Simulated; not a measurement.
Reactions of `CC1=CC(C)=[O+][B-](Cl)(Cl)O1`.

Isolated molecules relaxed with PBE0-D4/def2-TZVP; ΔE leaves out vibrations. CBS: MP2 limit from def2 TZ/QZ plus the TZ coupled-cluster correction, frozen cores. This one scheme is used for every species, atoms too. For atomizations the MP2-based limit and the directly extrapolated one differ by several kJ/mol either way, and by 10 to 25 for some Ge, Se and Sn compounds, so smaller differences from it don't rank the levels. DFT in def2-TZVPP. No spin–orbit coupling; open shells (•) take unrestricted orbitals. Spin–orbit coupling would lower the free atoms: a little for B, C, Cl, O. Elements past krypton have def2 core potentials. For Se, Sn, Ti outer-core shells are correlated without core-valence functions, so the limit isn't a true one: a few kJ/mol of doubt a bond, and 10 to 20 or more in all where bonds break to atoms. Scalar relativity is left out up to krypton. One conformer a species, not always the lowest.

| reaction | CCSD(T)/CBS(def2) (eV) |
| --- | --- |
| `CC1=CC(C)=[O+][B-](Cl)(Cl)O1` → B• + 5 C• + 2 Cl• + 7 H• + 2 O• | ? |
| `CC1=CC(C)=[O+][B-](Cl)(Cl)O1` + `[OH][Ti]([OH])([OH])[OH]` → `OB(Cl)Cl` + `CC1=CC(C)=[O+][Ti-]([OH])([OH])([OH])[O]1` | -0.14 |
| `CC1=CC(C)=[O+][B-](Cl)(Cl)O1` + `[OH][Sn][Cl]` → `CC1=CC(C)=[O+][Sn-]([Cl])[O]1` + `OB(Cl)Cl` | -0.62 |
| `CC1=CC(C)=[O+][B-](Cl)(Cl)O1` + `[OH][Ti]([OH])([OH])[SeH]` → `ClB(Cl)[SeH]` + `CC1=CC(C)=[O+][Ti-]([OH])([OH])([OH])[O]1` | 0.40 |
| `CC1=CC(C)=[O+][B-](Cl)(Cl)O1` + CH₃SH → `CS/C(C)=C/C(C)=O` + `OB(Cl)Cl` | 0.51 |

**Question.** Fill in the missing values. (Estimate.)

**Answer.** The calculation gave: `CC1=CC(C)=[O+][B-](Cl)(Cl)O1` → B• + 5 C• + 2 Cl• + 7 H• + 2 O•: +77.05 eV.

Largest T1 diagnostic: 0.024, for `[OH][Ti]([OH])([OH])[OH]`.

Wall times of runs on species here (4 to 21 atoms): PBE0-D4/def2-TZVPP single point (10 runs), 0.35 to 13 s each on 2 to 5 threads, plus one NVIDIA H100 GPU for 4 of the runs; PBE0-D4/def2-TZVP vibrational analysis (6 runs), 7.5 s to 2.7 min each on 2 to 4 threads. They ran on various AMD EPYC, Arm Neoverse and Intel Xeon processors (where recorded). Some hosts and some GPUs were shared, so the times are rough. The program was a development build.
